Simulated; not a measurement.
Reactions of CH$_{5}$F$_{2}$NOSi (`NC(F)(F)O[SiH3]`).

Gas-phase electronic energies from the program, PBE0-D4/def2-TZVP geometries. CBS: MP2 limit from def2 TZ/QZ plus the TZ coupled-cluster correction, frozen cores. This one scheme is used for every species. DFT in def2-TZVPP. def2 core potentials past Kr. For Te outer-core shells are correlated without core-valence functions, which leaves a few kJ/mol of doubt a bond. Each species was taken in one conformer, which may not be the lowest.

| reaction | ωB97X-V (eV) | PBE-D4 (eV) | B2PLYP (eV) | ωB97M-V (eV) |
| --- | --- | --- | --- | --- |
| `NC(F)(F)O[SiH3]` + H₂ → `FC(F)O[SiH3]` + NH₃ | -0.39 | -0.41 | -0.49 | -0.39 |
| `NC(F)(F)O[SiH3]` + H₂ → `NC(F)O[SiH3]` + H–F | -0.34 | -0.40 | -0.45 | -0.35 |
| `NC(F)(F)O[SiH3]` → `NC(O)(F)F` + `[SiH2]` | 3.43 | 3.23 | 3.30 | 3.27 |
| `NC(F)(F)O[SiH3]` + `O[Si]1(Cl)CO1` → `[SiH3]O[Si]1(Cl)CO1` + `NC(O)(F)F` | -0.17 | -0.16 | -0.18 | -0.17 |
| `NC(F)(F)O[SiH3]` + `NCS` → `[SiH3]NCS` + `NC(O)(F)F` | 0.37 | 0.29 | 0.37 | 0.36 |
| `NC(F)(F)O[SiH3]` → `NC(F)O[SiH2]F` | -1.70 | -1.69 | -1.84 | -1.74 |
| `NC(F)(F)O[SiH3]` + H₂O → `NC(O)(F)O[SiH3]` + H–F | 0.01 | 0.00 | 0.01 | 0.00 |
| `NC(F)(F)O[SiH3]` + `ClC[TeH]` → `[SiH3][Te]CCl` + `NC(O)(F)F` | 0.30 | 0.10 | 0.32 | 0.30 |
| `NC(F)(F)O[SiH3]` → `N[SiH](F)OCF` | -2.65 | -2.60 | -2.84 | -2.72 |
| `NC(F)(F)O[SiH3]` + H₂O → `NC(O)(F)F` + silanol | -0.01 | -0.02 | -0.03 | 0.00 |

Question: Give the CCSD(T)/CBS values in the same order. (Best estimate.)

Answer: the program gave: -0.46, -0.51, 3.32, -0.19, 0.36, -1.86, -0.05, 0.25, -2.88, 0.03 eV.

Largest T1 diagnostic: 0.014, for `[SiH2]`.

Wall times of runs on species here (2 to 12 atoms): PBE-D4/def2-TZVPP single point (19 runs), 0.1 to 4.9 s each; B97M-V/def2-TZVPP single point (13 runs), 0.15 to 10 s each; PBE0-D4/def2-TZVP relaxation (19 runs), 0.15 s to 2.7 min each; CCSD(T)/def2-TZVPP single point (19 runs), 0.1 s to 8.2 min each. They ran on 2 to 4 threads of various AMD EPYC, Arm Neoverse and Intel Xeon processors (where recorded). Some hosts were shared, so the times are rough. The program was a development build.
